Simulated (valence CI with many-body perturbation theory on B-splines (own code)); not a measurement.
## Md LII: M1 decay

Computed by configuration interaction combined with many-body perturbation theory (CI+MBPT): four valence electrons over a frozen Dirac-Fock core [Kr] 4d10, a basis of 8 s, 8 p, 9 d, 9 f, 6 g, 3 h, 2 i functions for each j, with the one-electron correlation potential Σ1 (screened to all orders), the two-electron term Σ2, the three-electron term Σ3, Breit, model QED; selected single and double excitations, second order for the rest (own B-spline code, finite nucleus).

No measured spectrum was set against this ion. As an estimate, large intervals hold to a few tenths of a per cent, small ones and those within an open d or f shell to about a per cent. Core correlation moves these levels by up to 12000 cm⁻¹, and in measured spectra 5 to 20 % of such shifts remained as error; rates that hang on mixing are uncertain with them. Only levels of the ground parity were solved; by the run's estimate the other parity begins above the list, which can be wrong where configurations are misplaced.

Lines 51 to 100 of 120 in falling wavelength, among levels below 606160 cm⁻¹, chosen from the decays that carry over 1 % of a level's rate. Wavelengths and rates use the calculated energies. Weak lines are less certain than strong ones. Lines between different terms over intervals too small for the method are left out, as are lines whose strength nearly cancels. Branching is blank where the lifetime is uncertain.

Levels are named by their leading jj configuration (3d3/2^4 stands for four electrons in 3d with j = 3/2), which in mixed levels can hold well under half, so a name can repeat and another be missing. Letters in brackets count levels of one name in rising energy.

| λ vac (nm) | Upper | Lower | Type | A (s⁻¹) | Branch % |
| --- | --- | --- | --- | --- | --- |
| 58.64 | (4f5/2^2 4f7/2^2) J=3 [a] | (4f5/2^3 4f7/2) J=2 [b] | M1 | 1.32e+04 | 5.7 |
| 58.55 | (4f5/2^2 4f7/2^2) J=4 [a] | (4f5/2^3 4f7/2) J=3 [b] | M1 | 4.59e+03 | 1.5 |
| 58.42 | (4f5/2^2 4f7/2^2) J=8 [a] | (4f5/2^3 4f7/2) J=8 | M1 | 9.67e+04 | 68.2 |
| 58.42 | (4f5/2^3 4f7/2) J=4 [c] | (4f5/2^3 4f7/2) J=5 [a] | M1 | 3.45e+02 | 1.4 |
| 58.41 | (4f5/2^3 4f7/2) J=3 [c] | (4f5/2^3 4f7/2) J=4 [a] | M1 | 4.57e+02 | 3.6 |
| 57.71 | (4f5/2^3 4f7/2) J=2 [a] | (4f5/2^4) J=2 | M1 | 7.01e+04 | 99.9 |
| 57.70 | (4f5/2^2 4f7/2^2) J=7 [a] | (4f5/2^3 4f7/2) J=6 [a] | M1 | 9.84e+04 | 61.6 |
| 57.49 | (4f5/2^2 4f7/2^2) J=4 [b] | (4f5/2^3 4f7/2) J=5 [b] | M1 | 1.28e+04 | 8.8 |
| 56.62 | (4f5/2^3 4f7/2) J=6 [b] | (4f5/2^3 4f7/2) J=5 [a] | M1 | 6.64e+03 | 75.3 |
| 56.61 | (4f5/2^2 4f7/2^2) J=8 [a] | (4f5/2^3 4f7/2) J=7 | M1 | 4.50e+04 | 31.8 |
| 55.86 | (4f5/2^2 4f7/2^2) J=2 [a] | (4f5/2^3 4f7/2) J=3 [b] | M1 | 5.01e+04 | 19.8 |
| 55.58 | (4f5/2^3 4f7/2) J=3 [b] | (4f5/2^4) J=2 | M1 | 1.57e+05 | 94.2 |
| 55.46 | (4f5/2^2 4f7/2^2) J=1 [a] | (4f5/2^3 4f7/2) J=2 [b] | M1 | 8.18e+04 |  |
| 55.26 | (4f5/2^2 4f7/2^2) J=4 [a] | (4f5/2^3 4f7/2) J=3 [a] | M1 | 6.92e+04 | 21.8 |
| 54.97 | (4f5/2^2 4f7/2^2) J=5 [b] | (4f5/2^3 4f7/2) J=5 [b] | M1 | 5.92e+04 | 52.4 |
| 54.87 | (4f5/2^2 4f7/2^2) J=3 [a] | (4f5/2^3 4f7/2) J=3 [b] | M1 | 5.68e+03 | 2.5 |
| 54.40 | (4f5/2^2 4f7/2^2) J=6 [b] | (4f5/2^3 4f7/2) J=5 [b] | M1 | 4.35e+04 | 47.2 |
| 54.33 | (4f5/2^2 4f7/2^2) J=2 [b] | (4f5/2^3 4f7/2) J=2 [b] | M1 | 1.24e+05 | 60.8 |
| 52.95 | (4f5/2^2 4f7/2^2) J=3 [a] | (4f5/2^3 4f7/2) J=2 [a] | M1 | 1.30e+05 | 56.2 |
| 52.87 | (4f5/2^2 4f7/2^2) J=2 [a] | (4f5/2^3 4f7/2) J=3 [a] | M1 | 4.69e+04 | 18.5 |
| 52.19 | (4f5/2^3 4f7/2) J=2 [b] | (4f5/2^4) J=2 | M1 | 2.63e+04 | 99.1 |
| 51.98 | (4f5/2^2 4f7/2^2) J=3 [a] | (4f5/2^3 4f7/2) J=3 [a] | M1 | 7.14e+04 | 31.0 |
| 51.56 | (4f5/2^2 4f7/2^2) J=4 [c] | (4f5/2^3 4f7/2) J=5 [b] | M1 | 2.70e+03 | 1.2 |
| 51.45 | (4f5/2^2 4f7/2^2) J=6 [a] | (4f5/2^3 4f7/2) J=5 [a] | M1 | 2.73e+05 | 91.0 |
| 51.32 | (4f5/2^3 4f7/2) J=4 [a] | (4f5/2^4) J=4 | M1 | 1.31e+05 | 99.8 |
| 51.17 | (4f5/2^2 4f7/2^2) J=5 [a] | (4f5/2^3 4f7/2) J=6 [a] | M1 | 8.40e+03 | 3.6 |
| 51.08 | (4f5/2^2 4f7/2^2) J=2 [b] | (4f5/2^3 4f7/2) J=3 [b] | M1 | 1.99e+04 | 9.8 |
| 50.51 | (4f5/2^3 4f7/2) J=5 [c] | (4f5/2^3 4f7/2) J=5 [a] | M1 | 2.59e+03 | 15.0 |
| 49.41 | (4f5/2^2 4f7/2^2) J=2 [b] | (4f5/2^3 4f7/2) J=2 [a] | M1 | 5.84e+04 | 28.7 |
| 49.19 | (4f5/2^2 4f7/2^2) J=2 [a] | (4f5/2^3 4f7/2) J=1 [a] | M1 | 1.53e+05 | 60.7 |
| 49.04 | (4f5/2^2 4f7/2^2) J=2 [c] | (4f5/2^3 4f7/2) J=2 [b] | M1 | 1.69e+04 | 7.0 |
| 48.83 | (4f5/2^2 4f7/2^2) J=9 | (4f5/2^3 4f7/2) J=8 | M1 | 1.07e+05 | 99.8 |
| 48.68 | (4f5/2^2 4f7/2^2) J=4 [b] | (4f5/2^3 4f7/2) J=3 [b] | M1 | 4.71e+04 | 32.4 |
| 48.32 | (4f5/2^2 4f7/2^2) J=4 [a] | (4f5/2^3 4f7/2) J=4 [a] | M1 | 1.81e+05 | 57.2 |
| 47.45 | (4f5/2^2 4f7/2^2) J=5 [a] | (4f5/2^3 4f7/2) J=4 [a] | M1 | 1.45e+05 | 62.5 |
| 46.65 | (4f5/2^2 4f7/2^2) J=8 [b] | (4f5/2^3 4f7/2) J=7 | M1 | 5.29e+04 | 97.4 |
| 46.64 | (4f5/2^2 4f7/2^2) J=3 [b] | (4f5/2^3 4f7/2) J=2 [b] | M1 | 2.03e+04 | 19.9 |
| 46.39 | (4f5/2^2 4f7/2^2) J=4 [b] | (4f5/2^3 4f7/2) J=3 [a] | M1 | 4.39e+04 | 30.2 |
| 46.38 | (4f5/2^2 4f7/2^2) J=2 [c] | (4f5/2^3 4f7/2) J=3 [b] | M1 | 4.90e+04 | 20.3 |
| 46.23 | (4f5/2^2 4f7/2^2) J=1 [a] | (4f5/2^3 4f7/2) J=1 [a] | M1 | 8.52e+04 |  |
| 45.79 | (4f5/2^2 4f7/2^2) J=3 [a] | (4f5/2^3 4f7/2) J=4 [a] | M1 | 9.45e+03 | 4.1 |
| 45.28 | (4f5/2^3 4f7/2) J=3 [a] | (4f5/2^4) J=4 | M1 | 4.68e+04 | 86.6 |
| 44.99 | (4f5/2^2 4f7/2^2) J=2 [c] | (4f5/2^3 4f7/2) J=2 [a] | M1 | 7.39e+04 | 30.7 |
| 44.36 | (4f5/2^2 4f7/2^2) J=4 [c] | (4f5/2^3 4f7/2) J=3 [b] | M1 | 1.82e+05 | 79.5 |
| 44.29 | (4f5/2^2 4f7/2^2) J=2 [c] | (4f5/2^3 4f7/2) J=3 [a] | M1 | 6.83e+04 | 28.4 |
| 44.22 | (4f5/2^2 4f7/2^2) J=3 [b] | (4f5/2^3 4f7/2) J=3 [b] | M1 | 1.79e+04 | 17.5 |
| 43.90 | (4f5/2^2 4f7/2^2) J=6 [b] | (4f5/2^3 4f7/2) J=7 | M1 | 1.98e+03 | 2.1 |
| 43.29 | (4f5/2^3 4f7/2) J=3 [b] | (4f5/2^4) J=4 | M1 | 9.54e+03 | 5.7 |
| 42.96 | (4f5/2^2 4f7/2^2) J=3 [b] | (4f5/2^3 4f7/2) J=2 [a] | M1 | 2.26e+04 | 22.2 |
| 42.69 | (4f5/2^2 4f7/2^2) J=5 [b] | (4f5/2^3 4f7/2) J=6 [a] | M1 | 4.31e+04 | 38.2 |

Cost: the calculation behind this needed 4.2 min (wall time) on one thread of Arm Neoverse V1. The host was shared, so the time is rough.
